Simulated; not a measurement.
The same group exchange along the group Ti, Zr, Hf.

Computed with an electronic-structure code on PBE0-D4/def2-TZVP structures; ΔE is electronic, products minus reactants. CCSD(T)/CBS adds triple-zeta CCSD(T) − MP2 to the extrapolated MP2 energy (def2 sets, frozen cores). Double bonds are as drawn, so ΔE can hold a change between cis and trans. DFT in def2-TZVPP. B3LYP here is the variant with VWN-RPA as its local correlation; programs differ in this. def2 core potentials past Kr. For Hf, Ti, Zr outer-core shells are correlated without core-valence functions, which leaves a few kJ/mol of doubt a bond. Scalar relativity is left out up to krypton. One conformer a species, not always the lowest.

| reaction | B3LYP-D4 (eV) | MP2/CBS(def2) (eV) | CCSD/CBS(def2) (eV) | r2SCAN-D4 (eV) | CCSD(T)/CBS(def2) (eV) |
| --- | --- | --- | --- | --- | --- |
| `[OH][Ti]([OH])([Cl])[Cl]` + `CO/C=C/Cl` → `[OH][Ti]([Cl])([Cl])[Cl]` + `CO/C=C/O` | -0.06 | -0.08 | 0.00 | -0.09 | -0.05 |
| `[OH][Zr]([OH])([Cl])[Cl]` + `CO/C=C/Cl` → `[OH][Zr]([Cl])([Cl])[Cl]` + `CO/C=C/O` | -0.12 | -0.07 | -0.09 | -0.16 | -0.10 |
| `[OH][Hf]([OH])([Cl])[Cl]` + `CO/C=C/Cl` → `[OH][Hf]([Cl])([Cl])[Cl]` + `CO/C=C/O` | -0.10 | -0.06 | -0.08 | -0.14 | -0.09 |

Largest T1 diagnostic: 0.024, for `[OH][Ti]([Cl])([Cl])[Cl]`.

Wall-clock times of runs on species here (6 to 11 atoms): PBE0-D4/def2-TZVPP single point (8 runs), 1.6 to 6 s each; CCSD(T)/def2-TZVPP single point (8 runs), 66 s to 4.7 min each. They ran on 4 threads of various Arm Neoverse and Intel Xeon processors. The hosts were shared, and the program was a development build.
